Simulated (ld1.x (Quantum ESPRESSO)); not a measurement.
# PBE TM dataset for barium (Ba), scalar-relativistic all-electron reference.

Ba, norm-conserving Troullier–Martins (Kleinman–Bylander form), made with ld1.x (Quantum ESPRESSO) 7.5 (PBE, scalar-relativistic). Core [Kr] 4d10, reference 5s2 5p6 5d0 6s2 6p0. Waves: 5s (bound): rc 1.65 bohr; 5d (bound, empty): rc 3.55 bohr; 5p (bound): rc 3.30 bohr. Local part: the p channel. Core correction: Bessel-smoothed model core inside 1.65 bohr.

Occupied shells without a wave of their own: 6s. They enter only through the test configuration that unscreens the potential, and ld1.x also counts them in the model core charge.

All-electron outer shells of the reference configuration (PBE, scalar-relativistic, ld1.x):

```tsv
shell	level (eV)	outermost node (bohr)	outermost maximum (bohr)
4p	-181.00	0.35	0.65
4d	-89.68	0.32	0.70
5s	-33.67	0.80	1.47
5p	-18.74	0.86	1.67
6s	-3.23	1.97	4.16
5d	-2.02	1.00	2.49
6p	-1.24	2.36	5.40
```

(1) Does the generator finish with these settings?

## Answers

(1) No. ld1.x (Quantum ESPRESSO) 7.5 stopped with "run_pseudo: Errors in PS-KS equation": the pseudo-atom solver did not find the valence states with the expected number of nodes, which is the usual sign of a ghost state. Before that it printed "Warning: n=2, l=0 expected 1 nodes, found 2".

Timing: the run behind this lasted 1.6 s of wall time on one thread (processor not recorded).
